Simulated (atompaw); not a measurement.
How hard is this ruthenium (Ru) PAW (atompaw) potential?

atompaw 4.2.0.5 input, output lines left out:

```
Ru 44
GGA-PBESOL scalarrelativistic loggrid 1500 logderivrange -2 5 176
5 5 4 0 0 0
5 0 1
5 1 0
4 2 7
0 0 0
c
c
c
c
v
c
c
c
v
c
v
2
2.75 2.25 2.00 2.10
y
0.15
n
y
1.1
n
y
4.65
n
custom polynom2 7 10 vanderbiltortho besselshape
bessel
2.75
2.75
2.75
2.75
1.95
1.95
```

The pseudo-atom Hamiltonian at the reference potential is diagonalised in spherical Bessel functions j_l(qr) that vanish at 20 bohr, with q² up to the cutoff. All-electron valence levels (Ry): 5s -0.3137, 5p -0.0636, 4d -0.3834.

Q: How do the lowest levels (Ry) of each channel move with the cutoff, and are there ghosts?

A:

| cutoff (Ry) | s #1 | p #1 | d #1 | f #1 | f #2 | Σ f·Δε (mRy) |
| --- | --- | --- | --- | --- | --- | --- |
| 8 | -0.3132 | -0.0633 | 0.0499 | 0.1090 | 0.2337 | 3033.6 |
| 10 | -0.3134 | -0.0634 | -0.0353 | 0.1090 | 0.2337 | 2437.4 |
| 12 | -0.3136 | -0.0634 | -0.2214 | 0.1090 | 0.2337 | 1134.3 |
| 15 | -0.3137 | -0.0635 | -0.3276 | 0.1090 | 0.2337 | 390.9 |
| 18 | -0.3137 | -0.0635 | -0.3762 | 0.1090 | 0.2337 | 50.7 |
| 21 | -0.3137 | -0.0635 | -0.3822 | 0.1090 | 0.2337 | 8.9 |
| 25 | -0.3137 | -0.0635 | -0.3832 | 0.1090 | 0.2337 | 1.5 |
| 30 | -0.3137 | -0.0635 | -0.3833 | 0.1090 | 0.2337 | 1.1 |
| 35 | -0.3137 | -0.0635 | -0.3833 | 0.1090 | 0.2337 | 0.8 |
| 40 | -0.3137 | -0.0635 | -0.3833 | 0.1090 | 0.2337 | 0.7 |
| 45 | -0.3137 | -0.0635 | -0.3833 | 0.1090 | 0.2337 | 0.7 |
| 400 | -0.3137 | -0.0635 | -0.3834 | 0.1090 | 0.2337 | 0.0 |

Result: no extra level below or beside the all-electron valence levels (s, p, d, f tested); 10 mRy is reached at 21 Ry and 1 mRy at 35 Ry.

Cost: the atompaw run behind this needed 5.2 s of wall time on one thread (processor not recorded).
